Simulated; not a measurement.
Input:
A basis named .json is the Basis Set Exchange file of that set.

Input:
```yaml
crystal:
  periodic: [false, false, false]
  atoms:
    - {symbol: Si, position_ang: [0.23221123, -0.14228547, 0.35668380]}
    - {symbol: F, position_ang: [-0.90078658, -0.95744892, -0.40825915]}
    - {symbol: F, position_ang: [0.39676744, 1.26628240, -0.36593023]}
    - {symbol: H, position_ang: [1.49823902, -0.87873003, 0.23656190]}
    - {symbol: H, position_ang: [-0.21302390, 0.09122531, 1.73756926]}
basis:
  gaussian:
    orbitals: aug-cc-pV_Q+d_Z.json
    fitting: {mean_field: def2-universal-jkfit, correlation: aug-cc-pVQZ-RIFIT.json}
magnetization: {spin_polarized: true, initial_magnetization: 2}
correlation: {method: mp2, electrons: outside_noble_gas}
```

Problem. What final total energy does it print?

Solution. -489.60589 Eh (RI-MP2/aug-cc-pV(Q+d)Z). The basis has 341 functions.

This state (charge 0, triplet) is run at the relaxed geometry of the species with charge 0 and multiplicity 1, and is a spin state other than that species' own.
